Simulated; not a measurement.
Rn, 86 electrons, occupied as [Xe] 4f14 5d9 6s2 6p6 5f1 (not the ground configuration).

All-electron calculation, scalar-relativistic Kohn-Sham, LDA (Slater exchange, Perdew-Wang correlation), spin-unpolarised, spherical densities, finite nucleus; Fermi nuclear charge, rms radius 5.6915 fm. Program: a radial shooting solver on a logarithmic mesh with Libxc functionals.

Energy parts (Ry):
| part | energy |
|---|---|
| total | -47066.5169 |
| kinetic | 53916.5045 |
| electron-nucleus | -117983.3124 |
| Hartree | 17813.5842 |
| exchange-correlation | -813.2933 |

Orbitals (lengths in bohr, moments of r in powers of bohr; r(max) is where P^2 peaks; r(90%) holds 90 % of the orbital's charge):
1s: occ. 2; eigenvalue (Ry) -7239.011; r(90%) 0.0277; r(max) 0.009136; <r^4> 2.790e-07
2s: occ. 2; eigenvalue (Ry) -1319.379; r(90%) 0.0986; r(max) 0.05346; <r^4> 0.00003943
2p: occ. 6; eigenvalue (Ry) -1119.941; r(90%) 0.0948; r(max) 0.04491; <r^4> 0.00003378
3s: occ. 2; eigenvalue (Ry) -324.3997; r(90%) 0.240; r(max) 0.1509; <r^4> 0.001403
3p: occ. 6; eigenvalue (Ry) -267.9794; r(90%) 0.248; r(max) 0.1520; <r^4> 0.001601
3d: occ. 10; eigenvalue (Ry) -213.6927; r(90%) 0.233; r(max) 0.1239; <r^4> 0.001229
4s: occ. 2; eigenvalue (Ry) -78.09722; r(90%) 0.511; r(max) 0.3376; <r^4> 0.02966
4p: occ. 6; eigenvalue (Ry) -59.60876; r(90%) 0.552; r(max) 0.3578; <r^4> 0.04023
4d: occ. 10; eigenvalue (Ry) -39.24834; r(90%) 0.592; r(max) 0.3622; <r^4> 0.05233
4f: occ. 14; eigenvalue (Ry) -17.03921; r(90%) 0.638; r(max) 0.3202; <r^4> 0.07153
5s: occ. 2; eigenvalue (Ry) -15.84914; r(90%) 1.09; r(max) 0.7184; <r^4> 0.6112
5p: occ. 6; eigenvalue (Ry) -10.39669; r(90%) 1.24; r(max) 0.7985; <r^4> 1.029
5d: occ. 9; eigenvalue (Ry) -4.33788; r(90%) 1.56; r(max) 0.9291; <r^4> 2.580
6s: occ. 2; eigenvalue (Ry) -2.31035; r(90%) 2.57; r(max) 1.608; <r^4> 18.95
6p: occ. 6; eigenvalue (Ry) -1.14998; r(90%) 3.31; r(max) 1.964; <r^4> 52.07
7s: occ. 0; eigenvalue (Ry) -0.31536; r(90%) 6.99; r(max) 4.133; <r^4> 1040
6d: occ. 0; eigenvalue (Ry) -0.18605; r(90%) 6.84; r(max) 3.280; <r^4> 1007
5f: occ. 1; eigenvalue (Ry) -0.03209; r(90%) 24.2; r(max) 16.15; <r^4> 146700

The highest occupied level is 5f at -0.437 eV. The configuration is held as typed, so some empty levels lie below it. Summed over all electrons, <r^2> = 392.9 bohr^2, which gives a Langevin (diamagnetic) susceptibility term of -311 x 10^-6 cm^3/mol. The electron density at the nucleus is 4.076e+06 e/bohr^3 (large components only). The density falls to 0.001 e/bohr^3 at r = 4.24 bohr.

The run behind this took 0.24 s (wall time) on one thread (processor not recorded).
